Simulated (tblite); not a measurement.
Species: C₂H₇GeO (doublet state).
Numbering: `[CH3:1][O:2][CH2:3][GeH2:4]` (hydrogens: H5, H6, H7 on C1; H8, H9 on C3; H10, H11 on Ge4)

Computed with GFN2-xTB (tblite), gas phase: L-BFGS steps from a force-field or distance-geometry start until the largest atomic force falls under 0.01 eV/Å.

Step 20: E = -374.7936 eV
```
atom  x, y, z in Å  |  force x, y, z in eV/Å
C1     -1.5544    0.3926    0.0466    0.100  -0.111   0.018
O2     -0.9502   -0.8382    0.3622    0.005   0.073  -0.004
C3      0.3457   -0.9652   -0.1100   -0.073   0.023   0.027
Ge4     1.7305    0.4588    0.5120   -0.048  -0.005   0.002
H5     -1.6304    0.5182   -1.0411   -0.023   0.053   0.060
H6     -0.9614    1.2177    0.4634   -0.037   0.032  -0.020
H7     -2.5460    0.3957    0.4994    0.057  -0.062  -0.068
H8      0.6873   -1.9585    0.1773    0.039   0.020   0.009
H9      0.4094   -0.8548   -1.2017   -0.045   0.011  -0.016
H10     3.0094   -0.0449   -0.2395   -0.011  -0.026   0.001
H11     1.4655    1.6814   -0.4546    0.036  -0.008  -0.009
```

Step 21: E = -374.7949 eV
```
atom  x, y, z in Å  |  force x, y, z in eV/Å
C1     -1.5558    0.3906    0.0462    0.060  -0.032   0.024
O2     -0.9496   -0.8355    0.3640    0.020   0.009   0.007
C3      0.3454   -0.9615   -0.1073   -0.007   0.014  -0.002
Ge4     1.7366    0.4600    0.5122   -0.095  -0.015   0.004
H5     -1.6295    0.5218   -1.0412   -0.023   0.027   0.062
H6     -0.9706    1.2200    0.4658   -0.019   0.031  -0.012
H7     -2.5481    0.3883    0.4971    0.042  -0.054  -0.076
H8      0.6914   -1.9552    0.1750    0.015   0.029   0.021
H9      0.4097   -0.8486   -1.1991   -0.046   0.016  -0.006
H10     3.0090   -0.0546   -0.2394    0.004  -0.020  -0.011
H11     1.4669    1.6773   -0.4593    0.049  -0.004  -0.009
```

Question: Estimate the geometry and energy of step 22. (The exact step hangs on the optimiser's Hessian estimate; all steps are aligned on step 21, rigid shifts and turns removed.)

Answer: E = -374.7958 eV, largest force 0.102 eV/Å
```
atom  x, y, z in Å  |  force x, y, z in eV/Å
C1     -1.5557    0.3887    0.0464    0.011   0.040   0.021
O2     -0.9487   -0.8335    0.3656    0.029  -0.045   0.021
C3      0.3451   -0.9585   -0.1054    0.045   0.002  -0.027
Ge4     1.7392    0.4606    0.5124   -0.100  -0.019   0.002
H5     -1.6294    0.5247   -1.0401   -0.011   0.005   0.041
H6     -0.9778    1.2222    0.4674    0.000   0.027   0.000
H7     -2.5490    0.3819    0.4939    0.016  -0.045  -0.062
H8      0.6945   -1.9521    0.1738    0.000   0.032   0.025
H9      0.4094   -0.8434   -1.1974   -0.046   0.015  -0.001
H10     3.0087   -0.0620   -0.2396    0.002  -0.013  -0.010
H11     1.4691    1.6741   -0.4630    0.054   0.001  -0.011
```

The energy changes by -0.0009 eV. The first-order estimate −F·Δx gives -0.0013 eV and the mean of the old and new forces, exact on a quadratic surface, -0.0009 eV. The step makes an angle of 67° with the force vector and moves no atom by more than 0.008 Å.

The cost below is that of the whole relaxation. On an Arm Neoverse V2 with one thread (shared host), this took 0.19 s of wall time.
